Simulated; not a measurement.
Q: Spin polarisation of the 3p1 shell in Si+. Start: [Ne] 3s2 3p(up 0.5, down 0.5); electrons of 3p are moved from spin down to spin up, other shells keep equal spins. Calculated with a radial shooting solver on a logarithmic mesh with Libxc functionals: scalar-relativistic Kohn-Sham, PBE, spin-polarised, spherical densities, finite nucleus; Fermi nuclear charge, rms radius of each element as measured or else 0.836 A^(1/3) + 0.57 fm. Estimate the energy gained and the exchange splitting at a moment of 1 Bohr magnetons.

A: At moment 1 the spin-polarisation energy is -0.273 eV and the 3p exchange splitting 1.102 eV, that is 1.102 eV per Bohr magneton; E = -I m^2/4 would give I = 1.091 eV.

Of two timed runs behind this, the shorter took 0.15 s of wall time and the longer 0.16 s, on one thread (processor not recorded).
